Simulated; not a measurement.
C₂H₈B₂ (`BB(C)C`), relaxed with RKS PBE-D4/def2-SVP from a rough embedded geometry. The force threshold is 0.03 eV/Å; the program also tests the step.

Charge 0, multiplicity 1.

Start:

```xyz
12

B     1.071    0.729    1.105
B     0.068    0.061    0.059
C    -1.306   -0.486    0.580
C     0.471   -0.115   -1.480
H     0.835    0.844    2.263
H     2.160    1.195    0.772
H    -1.918    0.275    1.041
H    -1.124   -1.344    1.348
H    -1.923   -0.964   -0.215
H     0.613    0.978   -1.866
H    -0.345   -0.529   -2.043
H     1.398   -0.645   -1.563
```

```
step  energy (eV)  largest force (eV/Å)  largest move (Å)
   1   -3546.8835                 2.608             0.000
   2   -3547.3471                 1.256             0.143
   3   -3547.4532                 0.278             0.200
   4   -3547.5125                 0.687             0.200
   5   -3547.6354                 0.653             0.200
   6   -3547.7502                 0.578             0.200
   7   -3547.8326                 0.268             0.200
   8   -3547.8758                 0.140             0.200
   9   -3547.8868                 0.077             0.095
  10   -3547.8879                 0.026             0.038
```

End:

```xyz
12

B     1.135    0.767    1.157
B     0.084    0.056    0.086
C    -1.412   -0.267    0.500
C     0.545   -0.320   -1.384
H     1.781    0.123    1.971
H     1.321    1.975    1.190
H    -1.841    0.335    1.325
H    -1.373   -1.320    0.870
H    -2.113   -0.274   -0.361
H     0.261    0.570   -1.996
H    -0.019   -1.175   -1.814
H     1.630   -0.472   -1.543
```

Run time 13 s (2 threads of an Arm Neoverse V2 on a shared host); peak host memory 0.12 GiB.
